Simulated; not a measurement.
`[CH3][Al]([OH])[O][SiH3]` + `N[Si](O)([AlH2])[SiH3]` → `[CH3][Al]([OH])[AlH2]` + `N[Si](O)([SiH3])O[SiH3]`  (redistribution)

Gas-phase electronic energies from the program, PBE0-D4/def2-TZVP geometries. CCSD(T)/CBS is the MP2 limit (def2-TZVPP, def2-QZVPP) plus CCSD(T) − MP2 in def2-TZVPP, frozen cores. DFT in def2-TZVPP. Each species was taken in one conformer, which may not be the lowest.

Question: Is it downhill or uphill in electronic energy at CCSD(T)/CBS, and by how much? (Estimate.)

Answer: Computed: Uphill: ΔE = +19.6 kJ/mol.

Question: What do these levels give: r2SCAN-D4, PBE0-D4, ωB97M-V, HF/def2-TZVPP, MP2/def2-TZVPP, CCSD(T)/def2-TZVPP? (An estimate is asked.)

Answer: The calculation gave: r2SCAN-D4 22.7, PBE0-D4 19.5, ωB97M-V 24.1, HF/def2-TZVPP 13.0, MP2/def2-TZVPP 24.3, CCSD(T)/def2-TZVPP 19.1 kJ/mol.

Largest T1 diagnostic among the species: 0.013.

From PBE to PBE0 (25 % exact exchange), in def2-TZVPP and without D4, ΔE moves by −3.4 kJ/mol. In def2-TZVPP, CCSD(T) changes the Hartree–Fock value by +6.1 kJ/mol (the triples alone add +0.8 kJ/mol) and MP2 changes it by +11.2 kJ/mol.

Wall times of runs on species here: PBE0-D4/def2-TZVP vibrational analysis (2 runs), 2.2 to 2.6 min each. They ran on 2 to 4 threads of Arm Neoverse V1 or Intel Xeon at 2.6 GHz. Shared hosts; development build.
